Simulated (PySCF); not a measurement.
Field gradients at the hydrogen positions

Species: C6H11ClO2Si.
Geometry (GFN2-xTB, Å), atoms numbered from 1 in this order:
```xyz
21
C6H11ClO2Si angstrom
C      2.679   -1.127   -0.398
C      2.042    0.241   -0.339
O      2.683    1.239   -0.590
C      0.613    0.327    0.032
C     -0.142   -0.762    0.257
O     -1.430   -0.699    0.560
Si    -2.472   -1.709    1.320
C      0.059    1.720    0.157
C     -1.036    2.037   -0.848
Cl    -0.583    1.952    1.822
H      2.205   -1.733   -1.166
H      3.732   -1.009   -0.640
H      2.585   -1.633    0.559
H      0.276   -1.761    0.189
H     -2.172   -1.708    2.749
H     -3.722   -1.073    0.943
H     -2.315   -3.064    0.783
H      0.886    2.429    0.059
H     -1.386    3.056   -0.709
H     -1.875    1.356   -0.729
H     -0.636    1.937   -1.855
```

Level: PBE0/pcSseg-1 (PySCF, non-relativistic); Q(2H) = 0.00286 b; rigid geometry, the same for H and D, with no vibrational averaging.

Question: Rank these positions by the coupling χzz of a deuteron there, largest first.
A. H17 (Si–H hydrogen)
B. H18 (methine hydrogen)
C. H12 (methyl hydrogen)
D. H16 (Si–H hydrogen)

Answer: C (209 kHz), B (188 kHz), D (112 kHz), A (105 kHz).

Q: Give the electric field gradient Vzz (the principal value of largest size), its asymmetry and the 2H coupling at each hydrogen.

A: 
| atom | bonded to | bond length (Å) | Vzz (au) | η | χzz (kHz) |
| --- | --- | --- | --- | --- | --- |
| H11 | C1 | 1.087 | 0.3153 | 0.02 | 212 |
| H12 | C1 | 1.087 | 0.3118 | 0.01 | 209 |
| H13 | C1 | 1.087 | 0.3155 | 0.02 | 212 |
| H14 | C5 | 1.085 | 0.3078 | 0.11 | 207 |
| H15 | Si7 | 1.460 | 0.1602 | 0.04 | 108 |
| H16 | Si7 | 1.452 | 0.1672 | 0.03 | 112 |
| H17 | Si7 | 1.466 | 0.1559 | 0.05 | 105 |
| H18 | C8 | 1.094 | 0.2803 | 0.03 | 188 |
| H19 | C9 | 1.087 | 0.3135 | 0.03 | 211 |
| H20 | C9 | 1.087 | 0.3116 | 0.02 | 209 |
| H21 | C9 | 1.088 | 0.3124 | 0.03 | 210 |

Q: Average by the element that carries the hydrogen.

A: on C: 207 kHz over 8 positions, mean bond length 1.088 Å; on Si: 108 kHz over 3 positions, mean bond length 1.459 Å.

Geometry: GFN2-xTB, one conformer, isolated molecule. GFN2-xTB bond lengths can be off by several hundredths of an ångström, more for odd bonds, and the gradients follow them. These gradients aren't converged with respect to the basis.

Time and hardware: the PBE0/pcSseg-1 NMR shielding run behind this (21 atoms in its input) took 2.8 min of wall time on one thread of Intel Xeon at 2.5 GHz, with a peak memory of 1.1 GiB. The host was shared with other jobs, which can slow a run.
